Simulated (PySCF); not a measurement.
SiGe3H10O2

SiGe3H10O2 is a small molecule, neutral, singlet. The structure, one conformer, was relaxed in the gas phase by PBE0-D3(BJ)/def2-SVP. No frequency run checks that it is a minimum.

SMILES: O[Si]([GeH3])([GeH3])[O][GeH3]

```xyz
16

Si   -0.206   -0.431    0.281
Ge   -1.690    0.185   -1.479
Ge   -0.982    0.103    2.471
O     1.253    0.349    0.144
Ge    2.447    0.627   -1.153
O    -0.034   -2.084    0.108
H    -3.013   -0.597   -1.400
H    -2.015    1.691   -1.400
H    -1.043   -0.084   -2.854
H    -1.053    1.626    2.692
H    -2.385   -0.486    2.724
H    -0.029   -0.492    3.530
H     2.182   -0.366   -2.299
H     2.277    2.080   -1.627
H     3.828    0.401   -0.521
H     0.453   -2.535    0.805
```
Atoms count from 1 in this order.

Shieldings: GIAO PBE0/pcSseg-1. Shifts are against computed references at the same level: H TMS (σ 31.27 ppm), Si TMS (σ 352.0 ppm). Core levels by delta-SCF with SCAN, pcX-2 on the ionised atom and pcseg-1 elsewhere, spin-free X2C (2p3/2 is the spin-free 2p value less a third of a first-order spin-orbit splitting); from the vacuum level, for chosen atoms.

Question: Give the NMR and core-level values of the distinct atoms.

Answer: 
| atoms | bonded to | σ (ppm) | δ (ppm) | core level (eV) |
| --- | --- | --- | --- | --- |
| Si1 | 2 Ge + 2 O | 327.1 | 24.9 | 2p3/2 107.17 |
| Ge2 | 1 Si + 3 H | 1691.4 | - | - |
| Ge3 | 1 Si + 3 H | 1682.3 | - | - |
| O4 | 1 Ge + 1 Si | 268.1 | - | 1s 537.21 |
| Ge5 | 1 O + 3 H | 1419.5 | - | - |
| O6 | 1 Si + 1 H | 241.4 | - | 1s 538.28 |
| H7 H8 H9 | 1 Ge | 27.81 | 3.46 | - |
| H10 H11 H12 | 1 Ge | 27.88 | 3.39 | - |
| H13 H14 H15 | 1 Ge | 26.05 | 5.21 | - |
| H16 | 1 O | 29.12 | 2.14 | - |

Values are those of this one static structure, with the three H of a rotating XH3 group averaged; atoms that internal rotation interchanges would show their mean in an NMR spectrum.

Question: Which of O4, O6 holds its core electrons tightest, and by how much against the loosest?

Answer: O6 (bonded to 1 Si + 1 H), by 1.07 eV over O4 (bonded to 1 Ge + 1 Si).

Question: By CAM-B3LYP/def2-SVPD (TDDFT singlets, Tamm-Dancoff triplets, ionisation by delta-SCF), where does absorption start, and what does vertical ionisation take?

Answer: The lowest singlet lies at 5.83 eV (f 0.038), the strongest of the first 6 at 7.10 eV (f 0.262), the lowest triplet at 5.25 eV; vertical ionisation takes 9.03 eV.

Shieldings and excitations lack spin-orbit coupling, which matters at and next to atoms heavier than Zn.

Run times: 3 timed runs behind this (inputs of 16 atoms) took 42 s to 2.7 min of wall time each, on one thread of Arm Neoverse V1. For example: PBE0/pcSseg-1 NMR shielding, 70 s; TDDFT CAM-B3LYP/def2-SVPD, 2.7 min. Each time covers all that its run computed. The hosts were shared with other jobs, which can slow a run.
